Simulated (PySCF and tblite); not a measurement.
The numbers below are computed, except where a source is named.
C₃H₇BrSi₂, numbered as in [CH:1]#[C:2][Si@H:3]([SiH3:4])[CH2:5][Br:6].

Conformers came from 150 starts (ETKDG and KDG, MMFF94s, GFN2-xTB); geometries are GFN2-xTB. Free energies are PBE0-D3(BJ)/def2-SVP (IEF-PCM, acetonitrile) single points with GFN2-xTB rigid-rotor and vibrational terms (modes under about 100 cm⁻¹ blended into free rotors). Symmetry numbers and mirror images are counted. Conformers within 2.5 kcal/mol (GFN2-xTB free energy) were kept, 4 at most. GIAO shieldings: wB97X-D/pcSseg-1 (IEF-PCM, acetonitrile). Shifts are against TMS (¹H), TMS (¹³C), TMS (²⁹Si) at the same level. (PySCF 2.14, tblite 0.8.)

Torsions listed: Si4–Si3–C5–Br6.

| conformer | shape | symmetry | E(GFN2) kcal/mol | E(DFT) kcal/mol |
| --- | --- | --- | --- | --- |
| 1 | -55° | C1 | 0.33 | 0.00 |
| 2 | 64° | C1 | 0.00 | 0.10 |
| 3 | 177° | C1 | 0.98 | 0.24 |

Q: How much do the weights at 298.15 K and the averaged shift of Si3 depend on how the conformers are weighted?

A: 
| weighting | 1 (%) | 2 (%) | 3 (%) | δ (ppm) | rms dipole (D) |
| --- | --- | --- | --- | --- | --- |
| DFT energy with thermal terms, symmetry and mirror images (full scheme) | 37 | 35 | 28 | -56.1 | 2.20 |
| DFT energy with symmetry and mirror images | 40 | 34 | 27 | -56.1 | 2.19 |
| bare DFT energy | 40 | 34 | 27 | -56.1 | 2.19 |
| GFN2-xTB energy with symmetry and mirror images | 32 | 57 | 11 | -58.1 | 2.21 |
| GFN2-xTB free energy | 30 | 59 | 11 | -58.2 | 2.22 |
| leading conformer alone | 100 | 0 | 0 | -56.0 | 1.84 |
| equal weights | 33 | 33 | 33 | -55.7 | 2.22 |
| full scheme, search stopped after three starts | 0 | 56 | 44 | -56.2 | 2.39 |

The largest departure from the full scheme, 2.0 ppm, comes with: GFN2-xTB free energy.

Spin–orbit effects of the heavy atoms on shieldings are missing. Unscaled ²⁹Si shifts at such levels can be off by tens of ppm; differences between conformers or isomers are more reliable.

Cost: the calculation behind this (13 atoms in its input) needed 1.9 min on one thread of Arm Neoverse V1. The host was shared with other jobs.
